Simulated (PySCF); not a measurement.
**Worked example: chemical shift, span and skew from a shielding tensor**

Ga(H)2(Me)(NH3) (CH8GaN), SMILES N.[CH3][GaH2] (of its parts, which are bonded in the computed structure), neutral, multiplicity 1. Atoms are numbered in the order given.

```xyz
11

Ga    -0.4832     0.1329     0.0000
H     -1.2659    -0.1221     1.3595
H     -1.2659    -0.1221    -1.3595
C      1.0031     1.4725     0.0000
H      0.5913     2.4956     0.0000
H      1.6429     1.3823    -0.8942
H      1.6429     1.3823     0.8942
N      0.7018    -1.7038     0.0000
H      1.3020    -1.7575    -0.8251
H      0.0997    -2.5291     0.0000
H      1.3020    -1.7575     0.8251
```
Charge 0, spin multiplicity 1.

Geometry optimised at B3LYP-D3(BJ)/def2-SVP. The structure was generated by enumeration; whether it is a known compound was not checked.

GIAO shieldings from HF/pcSseg-1 (PySCF), non-relativistic, no solvent. The symmetric part of the tensor of N8 has the principal values 231.9, 248.9, 252.9 ppm. The same nucleus in NH3 has σ = 267.3 ppm at this level (PySCF, at its B3LYP-D3(BJ)/def2-TZVP geometry).

**Question.** Work out the isotropic shielding, the ¹⁵N shift against NH3, the span and the skew.

**Answer.** 
σ(iso) = (σ11 + σ22 + σ33)/3 = 244.6 ppm. δ = σ(ref) − σ(iso) = 267.3 − (244.6) = 22.7 ppm.
Span Ω = σ33 − σ11 = 21.0 ppm. Skew κ = 3(σ(iso) − σ22)/Ω = -0.62. Tumbling in solution averages the tensor to δ; in a static solid the shielding alone would spread this spin-1/2 line over Ω.
